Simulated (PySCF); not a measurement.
NICS in isomers of C8H11NO.

NICS is the negative of the GIAO shielding at a point without a nucleus: at the ring centre (0) and 1 Å above and below it (1); zz is the component along the ring normal. Level: GIAO PBE0/pcSseg-1 (PySCF, non-relativistic, gas phase) on the GFN2-xTB geometries, one conformer each. Atom numbers follow the mapped SMILES.

Task: Order these rings by mean NICS(1)zz, lowest (most negative) first (ppm).
A. ring C1–C2–O3–C4–C10 in `[cH:1]1[cH:2][o:3][c:4]([N:5]2[CH2:6][CH2:7][CH2:8][CH2:9]2)[cH:10]1`
B. ring C4–C5–C6–N7–C9–C10 in `[CH3:1][CH2:2][CH2:3][c:4]1[cH:5][cH:6][n+:7]([O-:8])[cH:9][cH:10]1`
C. ring C2–C3–C4–C5–C6–C10 in `[CH3:1][C:2]1=[CH:3][CH2:4][CH:5]=[C:6]([C:7]([NH2:8])=[O:9])[CH2:10]1`
D. ring C3–C4–C5–C6–C7–C10 in `[CH3:1][O:2][c:3]1[cH:4][cH:5][cH:6][c:7]([CH2:8][NH2:9])[cH:10]1`

Result: D (-26.6), A (-22.3), B (-20.6), C (1.9).

```csv
SMILES,ring,NICS(0),NICS(1),NICS(1)zz,HOMA,rms pucker (Å),ring atoms with four or more neighbours
COc1cccc(CN)c1,6-membered carbocycle; formal bonds all aromatic,-9.4,-11.0,-26.6,0.99,0.00,0
c1coc(N2CCCC2)c1,5-membered ring with O; formal bonds all aromatic,-11.6,-9.0,-22.3,0.36,0.00,0
CCCc1cc[n+]([O-])cc1,6-membered ring with N; formal bonds all aromatic,-6.6,-8.6,-20.6,0.97,0.00,0
CC1=CCC=C(C(N)=O)C1,"6-membered carbocycle; formal bonds 2 double, 4 single",1.4,-1.4,1.9,–,0.03,2
```

NICS(0) gives another order. The isotropic NICS(1) gives the same order. HOMA uses Krygowski's 1993 parameters; it is left out where a ring has a four-coordinate atom, a triple bond, no multiple bond or a kind of bond without parameters. NICS(1) and NICS(1)zz are means over the two faces.

Run times: 4 timed runs behind this (PBE0/pcSseg-1 NMR shielding; inputs of 21 atoms) took 40 to 92 s of wall time each, on one thread of Arm Neoverse N1 or Arm Neoverse V1 (where recorded). Some hosts were shared, so the times are rough.
